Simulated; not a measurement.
Reactions of C$_{2}$H$_{7}$Sb, SMILES `[CH3][SbH][CH3]`.

Gas-phase electronic energies from the program, PBE0-D4/def2-TZVP geometries. CBS: MP2 limit from def2 TZ/QZ plus the TZ coupled-cluster correction, frozen cores. This one scheme is used for every species, atoms too. Functionals use def2-TZVPP. Open shells (•) are unrestricted, without spin–orbit coupling. Spin–orbit coupling would lower the free atoms: a little for F. Elements past krypton have def2 core potentials. Bonds to Ge, Sb are less sure, by a few kJ/mol each and by 10 to 20 or more in all where they break to atoms, as the def2 sets lack core-valence functions. Scalar relativity is left out up to krypton. Each species was taken in one conformer, which may not be the lowest.

| reaction | CCSD(T)/CBS(def2) (kcal/mol) |
| --- | --- |
| `[CH3][SbH][CH3]` + `O[SiH](F)[O][GeH3]` → `CO[SiH](F)[O][GeH3]` + `[CH3][SbH2]` | 19.5 |
| `[CH3][SbH][CH3]` + `[OH]`• → `[CH3][Sb][CH3]`• + H₂O | ? |
| `[CH3][SbH][CH3]` + CH₃SH → `[CH3][SbH][CH2]S` + CH₄ | -2.3 |
| `[CH3][SbH][CH3]` + `F[C](F)F`• → `[CH2][SbH][CH3]`• + trifluoromethane | ? |
| `[CH3][SbH][CH3]` + `N[SiH2]O[SiH3]` → `[CH3][SbH][SiH3]` + `CO[SiH2]N` | 35.3 |
| `[CH3][SbH][CH3]` + F• → `[CH2][SbH][CH3]`• + H–F | -32.5 |
| `[CH3][SbH][CH3]` + F• → `[CH3][Sb][CH3]`• + H–F | -70.3 |
| `[CH3][SbH][CH3]` + `[BH2][Al]1[CH2][NH]1` → `[BH2][Sb]([CH3])[CH3]` + `[CH2]1[NH][AlH]1` | -6.5 |
| `[CH3][SbH][CH3]` + H• → `[CH2][SbH][CH3]`• + H₂ | -0.1 |
| `[CH3][SbH][CH3]` + `C[SiH2]SS` → `C[SiH2]SSC` + `[CH3][SbH2]` | ? |

Fill in the missing values. (Best estimate.)

The program gave: `[CH3][SbH][CH3]` + `[OH]`• → `[CH3][Sb][CH3]`• + H₂O: -54.5 kcal/mol; `[CH3][SbH][CH3]` + `F[C](F)F`• → `[CH2][SbH][CH3]`• + trifluoromethane: -4.5 kcal/mol; `[CH3][SbH][CH3]` + `C[SiH2]SS` → `C[SiH2]SSC` + `[CH3][SbH2]`: +4.6 kcal/mol.

Largest T1 diagnostic: 0.016, for `[BH2][Al]1[CH2][NH]1`.

Wall times of runs on species here (2 to 13 atoms): PBE0-D4/def2-TZVPP single point (23 runs), 0.05 to 8.5 s each on 2 to 4 threads, plus one NVIDIA H100 GPU for 2 of the runs; PBE0-D4/def2-TZVP vibrational analysis (20 runs), 0.15 s to 3.6 min each on 2 to 4 threads, plus one NVIDIA H100 GPU for 2 of the runs. They ran on various AMD EPYC, Arm Neoverse and Intel Xeon processors (where recorded). Some hosts and some GPUs were shared, and the program was a development build.
